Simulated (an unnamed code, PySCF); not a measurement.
Species: CH₂N, charge 0, multiplicity 2. SMILES: C=[N]
Coordinates optimised at B3LYP-D3(BJ)/def2-TZVP (unnamed code):
```xyz
4

N      0.6782     0.2132     0.1933
C     -0.4611    -0.1449    -0.1314
H     -0.6437    -1.1146    -0.6137
H     -1.3376     0.4917     0.0492
```
Charge 0, spin multiplicity 2.

Wanted: vertical ionisation energy (to the singlet state of charge +1; each state is the SCF solution reached for its spin; the UHF <S^2> is 0.93 for the doublet (pure: 0.75); for the singlet the Hartree-Fock reference is unstable and T1 is 0.039), in eV. Conventions: valence correlation only, UHF/UKS for unpaired electrons, spin-orbit terms neglected. No relativistic terms. CBS(X,Y): correlation extrapolated as X^-3; Hartree-Fock from the larger set.

```json
[
 {"level": "HF/aug-cc-pVTZ", "program": "unnamed code", "vertical ionisation energy (eV)": "10.32"},
 {"level": "HF/def2-QZVPPD", "program": "unnamed code", "vertical ionisation energy (eV)": "10.33"},
 {"level": "wB97M-V/def2-TZVPD", "program": "unnamed code", "vertical ionisation energy (eV)": "10.48"},
 {"level": "RI-MP2/aug-cc-pVTZ", "program": "unnamed code", "vertical ionisation energy (eV)": "10.52"},
 {"level": "RI-MP2/aug-cc-pVQZ", "program": "unnamed code", "vertical ionisation energy (eV)": "10.55"},
 {"level": "RI-MP2/CBS(aug-cc-pVTZ,aug-cc-pVQZ)", "program": "unnamed code", "vertical ionisation energy (eV)": "10.56"},
 {"level": "SCS-MP2/aug-cc-pVTZ", "program": "unnamed code", "vertical ionisation energy (eV)": "10.37"},
 {"level": "CCSD/CBS(def2-TZVPPD,def2-QZVPPD)", "program": "unnamed code", "vertical ionisation energy (eV)": "10.61"},
 {"level": "CCSD(T)/def2-SVPD", "program": "unnamed code", "vertical ionisation energy (eV)": "10.45"},
 {"level": "CCSD(T)/CBS(def2-TZVPPD,def2-QZVPPD)", "program": "unnamed code", "vertical ionisation energy (eV)": "10.58"}
]
```

For comparison, minus the highest occupied orbital energy (PySCF): 7.85 eV at PW6B95/def2-TZVPD, 6.36 eV at TPSS/def2-TZVPD, 6.37 eV at M06-L/def2-TZVPD.
